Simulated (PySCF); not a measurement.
C₄H₁₂O₂Sn, singlet, at a GFN2-xTB geometry (such geometries of metal compounds can be far from the true shape) (all electrons, no relativity).

Input for PySCF:
```python
from pyscf import gto, scf, mcscf
import numpy

mol = gto.M(
    atom='''
C    -3.61170589   -0.54022551   -0.32267935
C    -2.17762267   -1.04637804   -0.39503868
O    -1.31929831    0.05176100   -0.51591814
Sn    0.61561461    0.15436043    0.03367245
C     1.78296867   -1.60796856   -0.54894702
C     1.06248790    2.22162707   -0.51767766
O     0.53404929   -0.01213446    2.01609325
H    -3.73517752    0.09420897    0.55077100
H    -4.29981132   -1.37905140   -0.26032755
H    -3.83561044    0.04614151   -1.20934032
H    -2.06469038   -1.70576535   -1.26563685
H    -1.95557515   -1.63513896    0.50477002
H     2.52632608   -1.79076159    0.21709338
H     2.26271671   -1.43213221   -1.50570061
H     1.11066901   -2.45718493   -0.62127059
H     1.64694099    2.67345955    0.27553522
H     1.61917575    2.24843463   -1.44617827
H     0.12048382    2.74507786   -0.63799227
H    -0.23095443    0.39534852    2.41930924
''',
    basis='sto-3g',
    verbose=4,
)

mf = scf.RHF(mol)
mf.kernel()
mc = mcscf.CASSCF(mf, 3, 2)
mc.fix_spin_(ss=0.0)
mc.kernel()
occ = numpy.linalg.eigvalsh(mc.fcisolver.make_rdm1(mc.ci, mc.ncas, mc.nelecas))[::-1]
ss = mc.fcisolver.spin_square(mc.ci, mc.ncas, mc.nelecas)[0]
print('natural occupations', occ.round(4), ' <S^2>', round(ss, 4))
```

Q: What does this run give for the number of basis functions, SCF-reference Mulliken (on the basis functions themselves) charges in atom order, total energy, natural occupations of the active orbitals, SCF-reference HOMO-LUMO gap, SCF-reference dipole moment?

A: 
The number of basis functions is 69. The SCF-reference Mulliken (on the basis functions themselves) charges in atom order comes out as C1 -0.18, C2 0.02, O3 -0.46, Sn4 1.17, C5 -0.37, C6 -0.37, O7 -0.50, H8 0.06, H9 0.06, H10 0.06, H11 0.03, H12 0.03, H13 0.06, H14 0.05, H15 0.05, H16 0.05, H17 0.05, H18 0.06, H19 0.14 and the total energy comes out as -6267.6607 Eh. The natural occupations of the active orbitals is 1.97, 0.03, 0.00. The SCF-reference HOMO-LUMO gap is 16.64 eV and the SCF-reference dipole moment is 1.32 D.

Q: Roughly what does it cost on one core?

A: roughly 13 core-seconds.
